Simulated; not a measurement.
Values are calculated unless marked as measured or tabulated.
Correlation energies from several functionals, in hartree. Species: Li [He] 2s1; Fr [Rn] 7s1; Fr4+ [Hg] 6p3. Code: a radial shooting solver on a logarithmic mesh with Libxc functionals. Model: non-relativistic Kohn-Sham, exchange-only LDA, spin-polarised, spherical densities, point nucleus. Every spin shell is full or empty, so the densities are truly spherical. Functionals are evaluated on that one density, not self-consistently.

| functional | Li | Fr | Fr4+ |
|---|---|---|---|
| PW92 | -0.14961 | -9.0752 | -8.8820 |
| VWN5 | -0.15028 | -9.1111 | -8.9180 |
| PBE | -0.050541 | -5.3646 | -5.2219 |
| LYP | -0.053426 | -4.7026 | -4.5710 |
| OP (B88) | -0.061564 | -4.6117 | -4.4843 |
| revTPSS | -0.051793 | -5.4064 | -5.2575 |
| SCAN | -0.045711 | -5.3977 | -5.2520 |
| r2SCAN | -0.045752 | -5.4181 | -5.2708 |
| Tao-Mo | -0.034160 | -5.2454 | -5.1097 |

Cost: 3 timed runs behind this needed 0.07 to 0.32 s of wall time each, on one thread (processor not recorded).
